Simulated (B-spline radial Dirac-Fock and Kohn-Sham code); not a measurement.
# X-ray emission lines of No⁴⁴⁺

System: No⁴⁴⁺ in the configuration [Kr] 4d10 4f12.

The computed values come from a radial finite-basis atomic code: Dirac-Fock energy differences between relaxed states, corrected for Breit and QED terms. A line energy is the difference of two single-hole energies; the list is a selection of electric-dipole transitions between resolved j subshells. No correlation.

```csv
line,energy (eV),wavelength (Å)
Kβ2' (K-N3),147921.3,0.083818
Kβ2'' (K-N2),147475.4,0.084071
Kβ1 (K-M3),143570.2,0.086358
Kβ3 (K-M2),142031.5,0.087293
Kα1 (K-L3),127379.5,0.097334
Kα2 (K-L2),120966.9,0.10249
Lγ3 (L1-N3),27923.5,0.44401
Lγ2 (L1-N2),27477.6,0.45122
Lγ1 (L2-N4),27274.4,0.45458
Lγ5 (L2-N1),26302.9,0.47137
Lβ3 (L1-M3),23572.4,0.52597
Lβ1 (L2-M4),23273.5,0.53273
Lβ4 (L1-M2),22033.7,0.56270
Lβ2 (L3-N5),20942.2,0.59203
Lβ15 (L3-N4),20861.7,0.59431
Lη (L2-M1),20623.9,0.60117
Lβ6 (L3-N1),19890.2,0.62334
Lα1 (L3-M5),17149.4,0.72296
Lα2 (L3-M4),16860.8,0.73534
Lℓ (L3-M1),14211.2,0.87244
Mγ (M3-N5),4751.5,2.6094
Mζ1 (M5-N3),3392.3,3.6548
Mζ2 (M4-N2),3235.1,3.8325
```
